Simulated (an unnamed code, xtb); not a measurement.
C2HFKNa: which of two structures lies lower

Structure X: a singlet given by its coordinates. Structure Y: a singlet given by its coordinates. Both are isolated molecules in the gas phase, relaxed with B3LYP-D3(BJ)/def2-SVP.

X (Å):

```yaml
atoms:
  - { symbol: C, position_ang: [1.0806, -0.7156, 1.7784] }
  - { symbol: C, position_ang: [2.1923, -0.3920, 2.2276] }
  - { symbol: F, position_ang: [-1.1833, 1.3066, 0.1633] }
  - { symbol: K, position_ang: [-1.4675, -0.9794, 0.6259] }
  - { symbol: Na, position_ang: [0.6432, 1.5076, 0.9858] }
  - { symbol: H, position_ang: [3.1687, -0.2256, 2.6528] }
```

Close contacts (Å): C1–C2 1.24, C1–K4 2.81, C1–Na5 2.40, C2–Na5 2.75, F3–K4 2.35, F3–Na5 2.01, K4–Na5 3.28, C2–H6 1.08.

Y (Å):

```tsv
atom	x (Å)	y (Å)	z (Å)
C	-0.8746	-0.8188	0.4143
C	-0.9544	-0.2700	-0.6934
F	0.9396	-0.5298	3.3343
K	1.1969	0.8340	1.4489
Na	-0.5302	-1.6939	2.5866
H	-1.0878	0.1493	-1.6766
```

Close contacts (Å): C1–C2 1.24, C1–K4 2.84, C1–Na5 2.37, C2–K4 3.23, F3–K4 2.34, F3–Na5 2.02, K4–Na5 3.27, C2–H6 1.08.

Energies in hartree; the thermal terms are from B3LYP-D3(BJ)/def2-SVP harmonic frequencies (ideal gas, rigid rotor, one conformer each, 298.15 K, 1 atm) and include the zero-point energy:

```
                               X           Y
E, CCSD(T)/def2-TZVP  −937.836337  −937.838373
   zero-point energy     0.019308     0.019444
        H(298 K) − E     0.027766     0.027852
        G(298 K) − E    −0.013495    −0.013216
```

Problem. Work out ΔE, ΔE₀, ΔH and ΔG for X → Y in kJ/mol (1 Eh = 2625.50 kJ/mol) and the equilibrium ratio [Y]/[X].

Solution. 1. ΔE = −937.838373 − (−937.836337) = −0.002036 Eh = −5.35 kJ/mol.
2. ΔE₀ = ΔE + ΔZPE = −0.002036 + (+0.000136) Eh = −4.99 kJ/mol.
3. ΔH = ΔE + (+0.000086) Eh = −5.12 kJ/mol.
4. ΔG = ΔE + (+0.000279) Eh = −4.61 kJ/mol, so ΔS = (ΔH − ΔG)/T = −1.7 J/(mol K).
5. kT = 0.9442 mEh, so K = [Y]/[X] = exp(−ΔG/kT) = exp(+1.86) ≈ 6.4.

Structure Y is favoured at this temperature. An error of 4 kJ/mol in ΔG would change K by a factor of 5. Mirror images and further conformers aren't counted.

Other levels gave ΔE = −4.8 (B3LYP-D3(BJ)/def2-SVP); −4.8 (HF/def2-TZVP); −6.0 (MP2/def2-TZVP) kJ/mol. The correlated steps freeze 9 core orbitals; the last core shell of K and Na is correlated, in a basis made for valence electrons. Programs: unnamed code.
